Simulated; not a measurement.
Results of a calculation; reference values are marked as such.
Th11+, 79 electrons, occupied as [Xe] 4f14 5d10 6s1. Level of theory: Dirac Kohn-Sham, relativistic LDA (MacDonald-Vosko exchange, VWN5 correlation), spin-unpolarised, spherical densities, finite nucleus; Fermi nuclear charge, rms radius 5.7848 fm (a radial shooting solver on a logarithmic mesh with Libxc functionals).

Normalised radial functions P(r) = r R(r) (large component), r in bohr:

r	5p1/2	5d5/2	6s1/2
0.001999	0.0434	0.0001	0.1061
0.002645	0.0578	0.0002	0.1214
0.003528	0.0783	0.0005	0.1353
0.004668	0.1056	0.0011	0.1441
0.006225	0.1437	0.0023	0.1437
0.008237	0.1924	0.0050	0.1284
0.01099	0.2544	0.0108	0.0909
0.01454	0.3216	0.0220	0.0290
0.01939	0.3836	0.0445	-0.0582
0.02565	0.4095	0.0842	-0.1497
0.03421	0.3571	0.1526	-0.2137
0.04527	0.1870	0.2511	-0.1970
0.06038	-0.1134	0.3732	-0.0620
0.07989	-0.4329	0.4657	0.1501
0.1066	-0.5667	0.4408	0.3040
0.141	-0.2917	0.2080	0.2092
0.188	0.3442	-0.2288	-0.1478
0.2488	0.8027	-0.6153	-0.4232
0.3318	0.5129	-0.6057	-0.2213
0.4391	-0.4410	-0.0566	0.3463
0.5856	-1.2892	0.7434	0.6182
0.7748	-1.3329	1.2025	0.1221
1.033	-0.7802	1.0761	-0.7264
1.367	-0.2727	0.6128	-1.0596
1.824	-0.0489	0.2059	-0.7088
2.413	-0.0042	0.0383	-0.2441
3.218	-0.0001	0.0029	-0.0366
4.258	0.0000	0.0001	-0.0022

5p1/2: eigenvalue -370.69 eV, 3 radial nodes at r = 0.0547, 0.162, 0.390 bohr, <r> = 0.725 bohr, 90 % of the charge inside 1.03 bohr. 5d5/2: eigenvalue -231.69 eV, 2 radial nodes at r = 0.163, 0.448 bohr, <r> = 0.914 bohr, 90 % of the charge inside 1.32 bohr. 6s1/2: eigenvalue -177.26 eV, 5 radial nodes at r = 0.0161, 0.0659, 0.169, 0.373, 0.808 bohr, <r> = 1.39 bohr, 90 % of the charge inside 1.92 bohr.

The run behind this took 0.12 s (wall time) on one thread (processor not recorded).
